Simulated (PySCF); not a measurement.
## Cost of response and excited-state runs on SMILES Nc1cccc(B(F)F)c1, C$_{6}$H$_{6}$BF$_{2}$N

Atom-mapped SMILES (the numbers label the heavy atoms): `[NH2:1][c:2]1[cH:3][cH:4][cH:5][c:6]([B:7]([F:8])[F:9])[cH:10]1`; H(Xn) means a hydrogen on atom n.

PySCF with density fitting, on 1 thread of an Arm Neoverse V2, shared host. Command: `OMP_NUM_THREADS=1 python excited_run.py task.json out`

(1) How long does each of these runs take, and how much memory?
- first hyperpolarisability, PBE0/def2-SVPD; wavelengths [1907, 1064] nm
- excited states, wB97X-D/def2-SVPD; Tamm-Dancoff; spin-orbit couplings; 5 states; 4 triplets; quadratic response for 4 states
- excited states, wB97X-D/def2-SVPD; two-photon moments; 6 states; quadratic response for 5 states; 0 triplets

Results:

(1) 
| run | level | basis functions | wall time | peak memory (GiB) |
| --- | --- | --- | --- | --- |
| first hyperpolarisability | PBE0/def2-SVPD | 254 | 59 s | 1 |
| excited states | wB97X-D/def2-SVPD | 254 | 70 s | 1 |
| excited states | wB97X-D/def2-SVPD | 254 | 82 s | 1.1 |

Times from a shared host are rough.
